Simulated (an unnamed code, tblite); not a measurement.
Cost and result up the ladder for trans-Si(OMe2)2Cl4 (C₄H₁₂Cl₄O₂Si) (23 atoms). Charge 0, multiplicity 1. Geometry: r2SCAN-D4/def2-SVP.

Cartesian coordinates in Å:
```
Si 0.080 0.007 -0.001
O -0.062 1.909 -0.521
C -1.101 2.775 -0.028
C 0.597 2.445 -1.685
H -1.472 2.344 0.906
H -1.911 2.838 -0.771
H -0.656 3.764 0.156
H -0.116 2.492 -2.522
H 0.971 3.447 -1.428
H 1.429 1.778 -1.928
O 0.273 -1.891 0.519
C -0.624 -2.919 0.059
C 1.055 -2.307 1.655
H -1.099 -2.555 -0.856
H -1.380 -3.120 0.833
H -0.026 -3.818 -0.152
H 0.392 -2.475 2.517
H 1.584 -3.232 1.378
H 1.771 -1.510 1.872
Cl 0.082 -0.597 -2.091
Cl 0.059 0.609 2.090
Cl -2.091 -0.174 0.039
Cl 2.244 0.187 -0.041
```

The unnamed code on 2 threads of AMD EPYC 7R13 on a shared host and a share (18 GiB) of an NVIDIA H100 80GB HBM3; xTB runs through tblite. Times are rough, summed over both states, and most runs start from the orbitals of an earlier one. PBE0-D4/def2-TZVP serves as the yardstick here, not as an exact answer. The other state is a triplet.

The xTB rows come from tblite. Single mean-field runs in def2-TZVP are fitted with def2-universal-jkfit.

xTB has no spin-polarisation term.

| level | functions | wall time |
| --- | --- | --- |
| GFN2-xTB | 81 | – |
| GFN1-xTB | 93 | – |
| PBE-D4/def2-TZVP | 443 | 6.3 s |
| r2SCAN-D4/def2-TZVP (with forces) | 443 | 8.2 s |
| PBE0-D4/def2-TZVP (with forces) | 443 | 9.4 s |

Question: Estimate what each level gives for the vertical triplet (eV).

Answer: 
| level | vertical triplet (eV) | difference from PBE0-D4/def2-TZVP (eV) |
| --- | --- | --- |
| GFN2-xTB | 6.58 | 1.45 |
| GFN1-xTB | 7.09 | 1.97 |
| PBE-D4/def2-TZVP | 4.41 | -0.71 |
| r2SCAN-D4/def2-TZVP (with forces) | 4.83 | -0.29 |
| PBE0-D4/def2-TZVP (with forces) | 5.12 | 0.00 |
